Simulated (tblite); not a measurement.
Parent: `[CH:1]#[C:2][Si@:3]1([F:4])[CH:5]=[CH:6][SiH2:7]1`, C4H5FSi2.

The geometries are computed with GFN2-xTB (gas phase). One conformer each, not checked by frequencies here.

```json
{"coordinate of the parent": "C1≡C2", "value": "1.202 Å"}
{"coordinate of the parent": "C2–Si3", "value": "1.850 Å"}
{"coordinate of the parent": "Si3–F4", "value": "1.630 Å"}
{"coordinate of the parent": "Si3–C5", "value": "1.905 Å"}
{"coordinate of the parent": "C5=C6", "value": "1.341 Å"}
{"coordinate of the parent": "C6–Si7", "value": "1.905 Å"}
{"coordinate of the parent": "Si3–Si7", "value": "2.329 Å"}
{"coordinate of the parent": "C1–C2–Si3", "value": "177.4°"}
{"coordinate of the parent": "C2–Si3–F4", "value": "103.2°"}
{"coordinate of the parent": "C2–Si3–C5", "value": "115.1°"}
{"coordinate of the parent": "C2–Si3–Si7", "value": "128.8°"}
{"coordinate of the parent": "F4–Si3–C5", "value": "112.5°"}
{"coordinate of the parent": "F4–Si3–Si7", "value": "119.0°"}
{"coordinate of the parent": "C5–Si3–Si7", "value": "75.4°"}
{"coordinate of the parent": "Si3–C5–C6", "value": "104.2°"}
{"coordinate of the parent": "C5–C6–Si7", "value": "105.9°"}
{"coordinate of the parent": "Si3–Si7–C6", "value": "74.5°"}
```

**Question.** How does the shared frame change in `[CH:1]#[C:2][Si@@:3]1([F:4])[CH:5]=[C:6]([O:7][SiH3:8])[SiH2:9]1` with C5–C6–O7–Si8 -3°, C4H7FOSi3? Atoms pair as C1 = C1, C2 = C2, Si3 = Si3, F4 = F4, C5 = C5, C6 = C6, Si7 = Si9 (parent first).

**Answer.** 
```csv
parent,relative,value in the relative,change
C1≡C2,C1≡C2,1.202 Å,0.000
C2–Si3,C2–Si3,1.850 Å,0.000
Si3–F4,Si3–F4,1.629 Å,-0.001
Si3–C5,Si3–C5,1.888 Å,-0.017
C5=C6,C5=C6,1.346 Å,+0.005
C6–Si7,C6–Si9,1.918 Å,+0.013
Si3–Si7,Si3–Si9,2.327 Å,-0.002
C1–C2–Si3,C1–C2–Si3,178.1°,+0.7
C2–Si3–F4,C2–Si3–F4,103.1°,-0.1
C2–Si3–C5,C2–Si3–C5,115.7°,+0.6
C2–Si3–Si7,C2–Si3–Si9,128.0°,-0.8
F4–Si3–C5,F4–Si3–C5,112.7°,+0.2
F4–Si3–Si7,F4–Si3–Si9,118.6°,-0.4
C5–Si3–Si7,C5–Si3–Si9,76.6°,+1.2
Si3–C5–C6,Si3–C5–C6,103.5°,-0.7
C5–C6–Si7,C5–C6–Si9,106.3°,+0.4
Si3–Si7–C6,Si3–Si9–C6,73.6°,-0.9
```

Of the parent's bonds, Si3–C5 changes most (-0.017 Å). Bonds of the relative outside the shared frame: C6–O7 1.342, O7–Si8 1.629 Å. Point group C1 → C1.

**Question.** How does the shared frame change in `[CH:1]#[C:2][Si@:3]1([F:4])[CH:5]=[C:6]([CH2:7][Cl:8])[SiH2:9]1` with C5–C6–C7–Cl8 -127°, C5H6ClFSi2? Atoms pair as C1 = C1, C2 = C2, Si3 = Si3, F4 = F4, C5 = C5, C6 = C6, Si7 = Si9 (parent first).

**Answer.** 
```tsv
parent	relative	value in the relative	change
C1≡C2	C1≡C2	1.202 Å	0.000
C2–Si3	C2–Si3	1.849 Å	-0.001
Si3–F4	Si3–F4	1.628 Å	-0.002
Si3–C5	Si3–C5	1.903 Å	-0.002
C5=C6	C5=C6	1.343 Å	+0.002
C6–Si7	C6–Si9	1.916 Å	+0.011
Si3–Si7	Si3–Si9	2.330 Å	+0.001
C1–C2–Si3	C1–C2–Si3	177.6°	+0.2
C2–Si3–F4	C2–Si3–F4	103.6°	+0.4
C2–Si3–C5	C2–Si3–C5	114.8°	-0.3
C2–Si3–Si7	C2–Si3–Si9	129.2°	+0.4
F4–Si3–C5	F4–Si3–C5	111.6°	-0.9
F4–Si3–Si7	F4–Si3–Si9	118.5°	-0.5
C5–Si3–Si7	C5–Si3–Si9	75.9°	+0.5
Si3–C5–C6	Si3–C5–C6	104.0°	-0.2
C5–C6–Si7	C5–C6–Si9	105.9°	0.0
Si3–Si7–C6	Si3–Si9–C6	74.2°	-0.3
```

Of the parent's bonds, C6–Si7 changes most (+0.011 Å). Bonds of the relative outside the shared frame: C6–C7 1.481, C7–Cl8 1.795 Å. Point group C1 → C1.

**Question.** How does the shared frame change in `[CH:1]#[C:2][Si@@:3]1([F:4])[CH:5]=[C:6]([CH2:7][CH2:8][CH3:9])[SiH2:10]1` with C5–C6–C7–C8 -122°, C6–C7–C8–C9 180°, C7H11FSi2? Atoms pair as C1 = C1, C2 = C2, Si3 = Si3, F4 = F4, C5 = C5, C6 = C6, Si7 = Si10 (parent first).

**Answer.** 
```
    parent     relative  value in the relative  change
     C1≡C2        C1≡C2                1.202 Å   0.000
    C2–Si3       C2–Si3                1.850 Å   0.000
    Si3–F4       Si3–F4                1.630 Å   0.000
    Si3–C5       Si3–C5                1.897 Å  -0.008
     C5=C6        C5=C6                1.345 Å  +0.004
    C6–Si7      C6–Si10                1.915 Å  +0.010
   Si3–Si7     Si3–Si10                2.323 Å  -0.006
 C1–C2–Si3    C1–C2–Si3                 177.9°    +0.5
 C2–Si3–F4    C2–Si3–F4                 103.2°     0.0
 C2–Si3–C5    C2–Si3–C5                 115.3°    +0.2
C2–Si3–Si7  C2–Si3–Si10                 128.6°    -0.2
 F4–Si3–C5    F4–Si3–C5                 112.9°    +0.4
F4–Si3–Si7  F4–Si3–Si10                 118.6°    -0.4
C5–Si3–Si7  C5–Si3–Si10                  75.7°    +0.3
 Si3–C5–C6    Si3–C5–C6                 104.6°    +0.4
 C5–C6–Si7   C5–C6–Si10                 105.2°    -0.7
Si3–Si7–C6  Si3–Si10–C6                  74.5°     0.0
```

Of the parent's bonds, C6–Si7 changes most (+0.010 Å). Bonds of the relative outside the shared frame: C6–C7 1.489, C7–C8 1.530, C8–C9 1.523 Å. Point group C1 → C1.

**Question.** How does the shared frame change in `[CH:1]#[C:2][Si@:3]1([F:4])[CH:5]=[C:6]([C:7]#[N:8])[SiH2:9]1`, C5H4FNSi2? Atoms pair as C1 = C1, C2 = C2, Si3 = Si3, F4 = F4, C5 = C5, C6 = C6, Si7 = Si9 (parent first).

**Answer.** 
| parent | relative | value in the relative | change |
| --- | --- | --- | --- |
| C1≡C2 | C1≡C2 | 1.202 Å | 0.000 |
| C2–Si3 | C2–Si3 | 1.847 Å | -0.003 |
| Si3–F4 | Si3–F4 | 1.624 Å | -0.006 |
| Si3–C5 | Si3–C5 | 1.905 Å | 0.000 |
| C5=C6 | C5=C6 | 1.350 Å | +0.009 |
| C6–Si7 | C6–Si9 | 1.928 Å | +0.023 |
| Si3–Si7 | Si3–Si9 | 2.336 Å | +0.007 |
| C1–C2–Si3 | C1–C2–Si3 | 177.9° | +0.5 |
| C2–Si3–F4 | C2–Si3–F4 | 104.4° | +1.2 |
| C2–Si3–C5 | C2–Si3–C5 | 114.1° | -1.0 |
| C2–Si3–Si7 | C2–Si3–Si9 | 128.0° | -0.8 |
| F4–Si3–C5 | F4–Si3–C5 | 112.1° | -0.4 |
| F4–Si3–Si7 | F4–Si3–Si9 | 118.8° | -0.2 |
| C5–Si3–Si7 | C5–Si3–Si9 | 76.2° | +0.8 |
| Si3–C5–C6 | Si3–C5–C6 | 103.9° | -0.3 |
| C5–C6–Si7 | C5–C6–Si9 | 105.9° | 0.0 |
| Si3–Si7–C6 | Si3–Si9–C6 | 74.0° | -0.5 |

Of the parent's bonds, C6–Si7 changes most (+0.023 Å). Bonds of the relative outside the shared frame: C6–C7 1.393, C7≡N8 1.150 Å. Point group C1 → C1.

Time and hardware: 5 timed runs behind this (GFN2-xTB geometry optimisation; inputs of 12 to 21 atoms) needed 0.39 to 2.4 s of wall time each (median 1.8 s), on one thread of Arm Neoverse N1 or Arm Neoverse V1. The hosts were shared with other jobs.
